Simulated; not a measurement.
Results of a calculation; reference values are marked as such.
Neutral mendelevium inside a hard spherical wall (all orbitals vanish at R), configuration held at [Rn] 5f13 7s2 and not refilled when levels cross. Code: a radial shooting solver on a logarithmic mesh with Libxc functionals. Model: scalar-relativistic Kohn-Sham, PBEsol, spin-polarised, spherical densities, finite nucleus; open shells are filled with parallel spins first (spin-orbit coupling, left out, can overturn this in heavy ions); Fermi nuclear charge, rms radius 5.89 fm (estimated from 0.836 A^(1/3) + 0.57 fm). Eigenvalues in eV for spin up, with the zero of energy where the potential of the charges vanishes at infinity; a dash marks a level that is unbound or too diffuse for the functional's potential to be trusted. A positive occupied level is held by the wall or, in an anion where self-interaction has pushed it up, behind a barrier. The pressure on the wall is -dE/dV.

R (bohr)  E (hartree)  kinetic (hartree)    e(6s)    e(6p)   e(5f)   e(7s)  e(7p, empty)  e(6d, empty)  pressure (GPa)
free      -35600.2320          43734.096  -62.044  -25.529  -5.728  -4.122             -        -0.420               0
15        -35600.2320          43734.096  -62.042  -25.528  -5.727  -4.121        -0.757        -0.409        < 0.0001
6         -35600.1527          43734.574  -60.268  -23.803  -3.976  -2.074         3.927         1.831            5.20
4         -35599.5070          43737.528  -55.229  -19.142   1.195   8.091        21.516         8.939             136
3.5       -35598.7947          43740.731  -51.656  -15.747   5.066  17.080        35.342        14.309             401
3         -35597.0786          43748.259  -45.114   -9.043  12.426  35.543        61.568        24.661            1380
1.5       -35514.3494          44045.757   108.86   187.89  151.33  503.78        612.20        286.26          264000

Timing: 7 timed runs behind this took 0.33 to 0.43 s of wall time each (median 0.37 s), on one thread (processor not recorded).
